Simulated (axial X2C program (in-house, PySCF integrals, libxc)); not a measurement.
# Spin–orbit effects down a group: molecules with Li (ions), CCSD

Computed with an in-house relativistic program for diatomic molecules, spin-free (one-electron X2C) or two-component (2c: spin–orbit coupling with atomic mean-field Coulomb and Gaunt terms, which also bring small scalar terms), in Dyall basis sets with cores contracted in-house; open shells are unrestricted.

Basis sets: Cs dyall-cv3z, Fr dyall-cv3z, H dyall-v3z, K dyall-cv3z, Li dyall-cv3z, Na dyall-cv3z, Rb dyall-cv3z. Frozen shells (counts by l): LiH⁺ Li 1s, H none, 1 electrons correlated; LiNa⁺ Na 1s, Li 1s, 9 electrons correlated; LiK⁺ K 2s1p, Li 1s, 9 electrons correlated; LiRb⁺ Rb 3s2p1d, Li 1s, 9 electrons correlated; LiCs⁺ Cs 4s3p2d, Li 1s, 9 electrons correlated; LiFr⁺ Fr 5s4p3d1f, Li 1s, 9 electrons correlated. Coupled cluster in natural virtuals with an MP2 remainder. Where the outer core of a metal is frozen, bonds come out longer and ionisation energies lower. Frozen cores can differ along the series, which adds to the trend.

| molecule | spin-free state | Re (Å) | ωe (cm⁻¹) | De (eV) | 2c state | Re 2c (Å) | ωe 2c (cm⁻¹) | De 2c (eV) |
| --- | --- | --- | --- | --- | --- | --- | --- | --- |
| LiH⁺ | M_S = 1/2, Λ = 0 | 2.219 | 422.4 | 0.13 | Ω = 1/2 | 2.219 | 422.4 | 0.13 |
| LiNa⁺ | ? | ? | ? | ? | ? | ? | ? | ? |
| LiK⁺ | M_S = 1/2, Λ = 0 | 3.886 | 152.4 | 0.58 | Ω = 1/2 | 3.885 | 152.7 | 0.58 |
| LiRb⁺ | M_S = 1/2, Λ = 0 | 4.068 | 137.0 | 0.49 | Ω = 1/2 | 4.068 | 137.1 | 0.49 |
| LiCs⁺ | M_S = 1/2, Λ = 0 | 4.315 | 123.5 | 0.39 | Ω = 1/2 | 4.313 | 123.5 | 0.39 |
| LiFr⁺ | M_S = 1/2, Λ = 0 | 4.337 | 122.5 | 0.40 | Ω = 1/2 | 4.322 | 123.4 | 0.41 |

Estimate the 2c Re and ωe of LiNa⁺ as the mean of its neighbours in the table.

Re ≈ 3.052 Å, ωe ≈ 287.5 cm⁻¹. The CCSD runs give the row below, so the estimate misses by -0.338 Å and 97.3 cm⁻¹.

```tsv
molecule	spin-free state	Re (Å)	ωe (cm⁻¹)	De (eV)	2c state	Re 2c (Å)	ωe 2c (cm⁻¹)	De 2c (eV)
LiNa⁺	M_S = 1/2, Λ = 0	3.390	190.2	1.00	Ω = 1/2	3.390	190.2	1.00
```

Fragments in 2c: Li+ + H, Na+ + Li, K+ + Li, Rb+ + Li, Cs+ + Li, Fr+ + Li. Each entry is the lowest single determinant of a limited PBE0 search at one distance. De goes to single-determinant-based atoms at the same level (for ions the charge split of lowest energy) and is withheld (n/a) where an atom does not fit its ground term or J level. Main or longest-lived isotopes.

Run times: 12 timed runs behind this (inputs of 2 atoms) took 0.15 to 19 s of wall time each (median 8.4 s), on one thread of AMD EPYC 9R45 (Zen 5) or Arm Neoverse V1 (where recorded). Some hosts were shared with other jobs, which can slow a run.
